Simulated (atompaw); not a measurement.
## PBE PAW (atompaw) dataset for dysprosium, scalar-relativistic all-electron reference.

```json
{
 "Element": "Dy (Z = 66)",
 "Generator": "atompaw 4.2.0.5",
 "Type": "PAW",
 "Functional": "PBE",
 "Relativity": "scalar-relativistic",
 "Frozen core": "[Kr]",
 "Valence charge": "30",
 "Reference configuration": "4d10 4f10 5s2 5p6 5d0 6s0 6p0 (charge +2)",
 "Partial waves": "5s (bound): rc 2.25 bohr; 6s (bound, empty): rc 2.55 bohr; 5p (bound): rc 2.55 bohr; 6p (bound, empty): rc 2.35 bohr; 4d (bound): rc 0.70 bohr; 5d (bound, empty): rc 2.55 bohr; 4f (bound): rc 1.00 bohr; 4f channel at -0.75 Ry: rc 1.00 bohr",
 "Local potential": "bessel scheme, radius 1.75 bohr",
 "Core correction": "smooth core density matched at 1.80 bohr",
 "Augmentation charge": "besselshape compensation charge, radius 2.40 bohr; PAW radius 2.55 bohr; waves and projectors: modrrkj vanderbiltortho"
}
```

Results:

| Quantity | Value |
| --- | --- |
| Cutoffs needed | 300 Ry and over 300 Ry (the cutoffs (Ry, on a coarse ladder) from which the occupation-weighted sum of valence levels, in a spherical-Bessel basis at the reference potential, stays within 10 and 1 mRy of its value at 400 Ry) |
| Ghost test | ghost state, extra bound levels that the all-electron valence spectrum of the same l lacks: d at -6.0 eV; a true bound ghost makes a file unfit for plane-wave use (spherical-Bessel basis up to 400 Ry, 20 bohr box) |
| Lowest eigenvalue of the overlap operator | 0.01 (f channel) |
| Overlap eigenvalues printed by atompaw (projector basis) | 0.0105, 0.836, 1, 10.7, 11.3, 17.8, 21.3, 34.6 |
| Share of each valence orbital outside the PAW sphere | 5s 1 %, 6s 79 %, 5p 5 %, 6p 91 %, 4d 0 %, 5d 40 %, 4f 1 % |

Generation and tests took about 6.3 s on one core of a shared server CPU.
